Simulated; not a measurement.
Reactions of `[F][Y]([Cl])[Cl]`.

Isolated molecules relaxed with PBE0-D4/def2-TZVP; ΔE leaves out vibrations. CCSD(T)/CBS is the MP2 limit (def2-TZVPP, def2-QZVPP) plus CCSD(T) − MP2 in def2-TZVPP, frozen cores. This one scheme is used for every species. DFT in def2-TZVPP. def2 core potentials past Kr. For Y outer-core shells are correlated without core-valence functions, which leaves a few kJ/mol of doubt a bond. Each species was taken in one conformer, which may not be the lowest.

| reaction | CCSD(T)/CBS(def2) (eV) |
| --- | --- |
| `[F][Y]([Cl])[Cl]` + H₂O → `[OH][Y]([F])[Cl]` + HCl | 0.53 |
| `[F][Y]([Cl])[Cl]` + NH₃ → `[NH2][Y]([Cl])[Cl]` + H–F | 1.24 |
| `[F][Y]([Cl])[Cl]` + CH₄ → `[CH3][Y]([Cl])[Cl]` + H–F | 2.62 |
| `[F][Y]([Cl])[Cl]` + H–F → `[F][Y]([F])[Cl]` + HCl | ? |
| `[F][Y]([Cl])[Cl]` + H₂O → `[OH][Y]([Cl])[Cl]` + H–F | 0.47 |
| `[F][Y]([Cl])[Cl]` + NH₃ → `[NH2][Y]([F])[Cl]` + HCl | 1.30 |
| `[F][Y]([Cl])[Cl]` + CH₄ → `[CH3][Y]([F])[Cl]` + HCl | 2.66 |
| `[F][Y]([Cl])[Cl]` + HCl → `[Cl][Y]([Cl])[Cl]` + H–F | ? |

Task: Fill in the missing values. (Estimate.)

Result: the program gave: `[F][Y]([Cl])[Cl]` + H–F → `[F][Y]([F])[Cl]` + HCl: +0.03 eV; `[F][Y]([Cl])[Cl]` + HCl → `[Cl][Y]([Cl])[Cl]` + H–F: -0.01 eV.

Largest T1 diagnostic: 0.014, for `[F][Y]([F])[Cl]`.

Wall times of runs on species here (2 to 7 atoms): PBE0-D4/def2-TZVPP single point (14 runs), 0.15 to 5.5 s each; PBE0-D4/def2-TZVP vibrational analysis (13 runs), 0.8 to 95 s each. They ran on 2 to 4 threads of various AMD EPYC, Arm Neoverse and Intel Xeon processors (where recorded). Some hosts were shared, so the times are rough. The program was a development build.
